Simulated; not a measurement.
Charge is removed step by step from the 5p3/2 level of Ce, starting from [Kr] 4d10 4f1 5s2 5p(1/2: 2, 3/2: 4) 5d1 6s2. Calculated with a radial shooting solver on a logarithmic mesh with Libxc functionals: Dirac Kohn-Sham, LDA (Slater exchange, Perdew-Wang correlation), spin-unpolarised, spherical densities, finite nucleus; open shells fill j = l - 1/2 first; Fermi nuclear charge, rms radius 4.8771 fm. At the starting occupation the eigenvalue is -22.385 eV. Estimate the energy to remove one whole electron from this level, the eigenvalue at the end, and how far E(n) bends from a straight line.

Answer. Delta-SCF 27.029 eV; final eigenvalue -31.929 eV; the deviation from the straight line is -1.196 eV at 0.5 electron removed, the largest on the grid computed. Slater's transition state (half an electron removed) gives 26.966 eV. Integrating minus the eigenvalue over the occupation (Janak's theorem) gives 27.029 eV. The mean slope of the eigenvalue, de/dn, is 9.54 eV per electron.

Cost: 11 timed runs behind this took 0.12 to 0.14 s of wall time each (median 0.13 s), on one thread (processor not recorded).
